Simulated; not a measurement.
Md+, configuration [Rn] 5f13 7s1.

Method: Dirac Kohn-Sham, PBE, spin-unpolarised, spherical densities, point nucleus; open shells fill j = l - 1/2 first; computed with a radial shooting solver on a logarithmic mesh with Libxc functionals.

Energy parts (hartree):
total: -35857.8191
kinetic: 46886.0771
electron-nucleus: -95335.1939
Hartree: 13163.9690
exchange-correlation: -572.6713

Orbitals (lengths in bohr, moments of r in powers of bohr; r(max) is where P^2 peaks; r(90%) holds 90 % of the orbital's charge):
| orbital | occ. | eigenvalue (hartree) | <r^4> | r(90%) | r(max) | <r^2> | small-component weight |
|---|---|---|---|---|---|---|---|
| 1s1/2 | 2 | -5374.543 | 1.161e-07 | 0.0221 | 0.006739 | 0.0001977 | 1.60e-01 |
| 2s1/2 | 2 | -1041.332 | 0.00001496 | 0.0775 | 0.04172 | 0.002867 | 3.84e-02 |
| 2p1/2 | 2 | -1006.285 | 8.313e-06 | 0.0665 | 0.02889 | 0.001932 | 3.86e-02 |
| 2p3/2 | 4 | -779.5345 | 0.00001881 | 0.0819 | 0.03909 | 0.003089 | 3.11e-02 |
| 3s1/2 | 2 | -270.4640 | 0.0005327 | 0.188 | 0.1186 | 0.01867 | 1.34e-02 |
| 3p1/2 | 2 | -254.6841 | 0.0004446 | 0.181 | 0.1092 | 0.01662 | 1.33e-02 |
| 3p3/2 | 4 | -201.1581 | 0.0008033 | 0.209 | 0.1292 | 0.02264 | 1.11e-02 |
| 3d3/2 | 4 | -177.4300 | 0.0004958 | 0.186 | 0.09856 | 0.01678 | 1.10e-02 |
| 3d5/2 | 6 | -167.2525 | 0.0005825 | 0.194 | 0.1037 | 0.01835 | 1.05e-02 |
| 4s1/2 | 2 | -72.59247 | 0.01034 | 0.393 | 0.2629 | 0.08501 | 5.02e-03 |
| 4p1/2 | 2 | -65.32172 | 0.01030 | 0.393 | 0.2582 | 0.08390 | 4.91e-03 |
| 4p3/2 | 4 | -50.72577 | 0.01736 | 0.448 | 0.2959 | 0.1094 | 4.07e-03 |
| 4d3/2 | 4 | -39.56909 | 0.01726 | 0.449 | 0.2824 | 0.1063 | 3.85e-03 |
| 4d5/2 | 6 | -36.99961 | 0.01977 | 0.464 | 0.2927 | 0.1139 | 3.66e-03 |
| 4f5/2 | 6 | -22.29748 | 0.01816 | 0.456 | 0.2438 | 0.1025 | 3.31e-03 |
| 4f7/2 | 8 | -21.57949 | 0.01936 | 0.463 | 0.2482 | 0.1060 | 3.23e-03 |
| 5s1/2 | 2 | -16.88417 | 0.1670 | 0.784 | 0.5337 | 0.3459 | 1.76e-03 |
| 5p1/2 | 2 | -13.88100 | 0.1927 | 0.813 | 0.5445 | 0.3684 | 1.65e-03 |
| 5p3/2 | 4 | -10.07133 | 0.3300 | 0.930 | 0.6192 | 0.4815 | 1.32e-03 |
| 5d3/2 | 4 | -5.75867 | 0.5049 | 1.04 | 0.6539 | 0.5798 | 1.10e-03 |
| 5d5/2 | 6 | -5.19910 | 0.5912 | 1.08 | 0.6771 | 0.6263 | 1.03e-03 |
| 5f5/2 | 6 | -0.48792 | 4.704 | 1.72 | 0.7973 | 1.413 | 5.51e-04 |
| 5f7/2 | 7 | -0.40930 | 6.044 | 1.81 | 0.8148 | 1.555 | 5.18e-04 |
| 6s1/2 | 2 | -2.51837 | 4.169 | 1.75 | 1.119 | 1.695 | 4.21e-04 |
| 6p1/2 | 2 | -1.63039 | 6.884 | 1.99 | 1.213 | 2.132 | 3.33e-04 |
| 6p3/2 | 4 | -1.05838 | 15.44 | 2.44 | 1.440 | 3.151 | 2.22e-04 |
| 7s1/2 | 1 | -0.35630 | 273.7 | 5.03 | 2.979 | 13.42 | 4.80e-05 |

The highest occupied level is 7s1/2 at -9.695 eV. For comparison, the ionisation energy in NIST's Atomic Spectra Database is 12.4 eV (semi-empirical). In exact Kohn-Sham theory the highest level is minus the ionisation energy, but local and semilocal functionals leave it too shallow, through self-interaction and a potential that decays too fast; potentials with the right tail come closer. Summed over all electrons, <r^2> = 66.18 bohr^2, which gives a Langevin (diamagnetic) susceptibility term of -52.4 x 10^-6 cm^3/mol. The density falls to 0.001 e/bohr^3 at r = 4.33 bohr.

Beside tabulated values, note that spin-unpolarised runs miss the spin-polarisation part of the exchange energy of open shells.

The run behind this took 0.4 s of wall time on one thread (processor not recorded).
